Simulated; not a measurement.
```yaml
crystal:
  periodic: [false, false, false]
  atoms:
    - {symbol: As, position_ang: [-0.935733, 2.399014, -1.356023]}
    - {symbol: As, position_ang: [-0.749449, -2.615141, -1.033923]}
    - {symbol: As, position_ang: [-1.105432, 0.111515, 2.375248]}
    - {symbol: As, position_ang: [2.093355, 0.049416, -0.440572]}
    - {symbol: Te, position_ang: [-2.069936, 2.099782, 1.001817]}
    - {symbol: Te, position_ang: [1.753493, -2.871538, -0.797636]}
    - {symbol: Te, position_ang: [1.540294, 2.867680, -1.166555]}
    - {symbol: Te, position_ang: [-1.913872, -2.101713, 1.271664]}
    - {symbol: Te, position_ang: [-0.086295, -0.127811, -1.939776]}
    - {symbol: Te, position_ang: [1.473576, 0.188807, 2.085758]}
basis:
  gaussian: {orbitals: def2-TZVP, initial_orbitals: start.molden}
hamiltonian: {xc: pbe0, dispersion: d4}
scf: {omitted_lower_state_checks: [starts]}
output: {orbitals: {seedname: orbitals}}
```

The file start.molden holds the orbitals of an earlier run on this structure, at another level or in another basis.

```sh
$ dft run in.yaml --threads 4 --pin off --events-out ev --progress --plain --max-ram 6963MiB
```

Task: Does this run fit into the memory that it is given?

Result: No. It has 492 basis functions, and the program plans for 9 GiB where 7 GiB are given.

The PBE0-D4/def2-TZVP single point behind this (10 atoms in its input) lasted 21 s of wall time on 4 threads of Arm Neoverse V1. The host was shared, so the time is rough. The program was a development build.
